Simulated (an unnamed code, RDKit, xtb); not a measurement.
Species: tribromo(chloro)silane, sum formula SiBr3Cl (charge 0, singlet). SMILES: Cl[Si](Br)(Br)Br

Atoms: Si1, Cl2, Br3, Br4, Br5. Bonds: Si1-Cl2, Si1-Br3, Si1-Br4, Si1-Br5.

Optimised bond lengths (Å) and angles (degrees) at several levels: GFN-FF with xtb; MMFF94 with RDKit; UFF with RDKit; GFN1-xTB with xtb; GFN2-xTB with xtb; B3LYP-D3(BJ)/def2-TZVP with the unnamed code.

```json
[
 {"coordinate": "Si1-Cl2", "GFN-FF": "2.086", "MMFF94": "2.047", "UFF": "2.094", "GFN1-xTB": "2.019", "GFN2-xTB": "2.006", "B3LYP-D3(BJ)/def2-TZVP": "2.038"},
 {"coordinate": "Si1-Br3", "GFN-FF": "2.228", "MMFF94": "2.210", "UFF": "2.255", "GFN1-xTB": "2.253", "GFN2-xTB": "2.203", "B3LYP-D3(BJ)/def2-TZVP": "2.207"},
 {"coordinate": "Cl2-Si1-Br3", "GFN-FF": "105.0", "MMFF94": "109.5", "UFF": "109.5", "GFN1-xTB": "109.8", "GFN2-xTB": "111.9", "B3LYP-D3(BJ)/def2-TZVP": "109.2"},
 {"coordinate": "Br3-Si1-Br4", "GFN-FF": "113.6", "MMFF94": "109.5", "UFF": "109.5", "GFN1-xTB": "109.2", "GFN2-xTB": "106.9", "B3LYP-D3(BJ)/def2-TZVP": "109.7"}
]
```
